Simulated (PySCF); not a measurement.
Species: C2H8B2.
SMILES: `BB(C)C`

A PySCF run (density fitting, gas phase, GFN2-xTB geometry) gave HOMO -7.74 eV, LUMO -1.60 eV, dipole 0.60 D and E = -130.607 Eh.

**Question.** Which of these levels was it?
A. BHandHLYP/def2-SVPD
B. B97-2/ANO-RCC-VDZP
C. PBE/6-31G
D. X3LYP/pcSseg-1
E. wB97X-D/def2-SVPD

**Answer.** D. It is X3LYP/pcSseg-1. All candidates on this geometry:

```csv
level and settings,kind,basis functions,SCF cycles,E (Eh),HOMO (eV),LUMO (eV),dipole (D)
"PBE/6-31G, start guess huckel",GGA,52,11,-130.4458,-6.21,-2.05,0.84
"X3LYP/pcSseg-1, damping 0.2 at the start, DIIS from the seventh cycle, start guess vsap",global hybrid,108,21,-130.6072,-7.74,-1.60,0.60
"B97-2/ANO-RCC-VDZP, grid level 1, damping 0.2 at the start, DIIS from the seventh cycle",global hybrid,96,12,-130.6866,-7.53,-1.32,0.60
BHandHLYP/def2-SVPD,global hybrid,144,10,-130.5184,-9.18,-0.47,0.51
wB97X-D/def2-SVPD,range-separated hybrid,144,11,-130.5605,-9.78,0.46,0.56
```

The nearest other candidate, by the summed differences of HOMO and LUMO, is B97-2/ANO-RCC-VDZP: its HOMO differs by +0.21 eV and its LUMO by +0.28 eV. wB97X-D ran without the empirical dispersion term, which would shift the total energy alone. Cycle counts include a coarse-grid stage where the run had one. ANO-RCC sets were contracted for a scalar-relativistic Hamiltonian, but ran non-relativistically here.

Wall times with 12 atoms in the input: PBE/6-31G NMR shielding, 21 s; TDDFT wB97X-D/def2-SVPD, 24 s; B97-2/ANO-RCC-VDZP indirect spin-spin coupling, 54 s; X3LYP/pcSseg-1 NMR shielding, 56 s; BHandHLYP/def2-SVPD indirect spin-spin coupling, 65 s. They ran on one thread of Arm Neoverse N1 or Intel Xeon at 2.5 GHz. Each time covers all that its run computed. The hosts were shared with other jobs, which can slow a run.
